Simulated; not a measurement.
The gradient vanishes at this geometry of BFH.

```xyz
3

B     -0.0348     0.2832     0.2896
F      0.9974     0.1802    -0.4816
H     -0.9626    -0.4633     0.1920
```
Charge 0, spin multiplicity 2.

**Question.** Minimum or saddle, according to Hartree-Fock/def2-TZVP, unrestricted?

**Answer.** Minimum. Harmonic wavenumbers (cm⁻¹): 1084, 1398, 2653. At this point <S²> = 0.75.
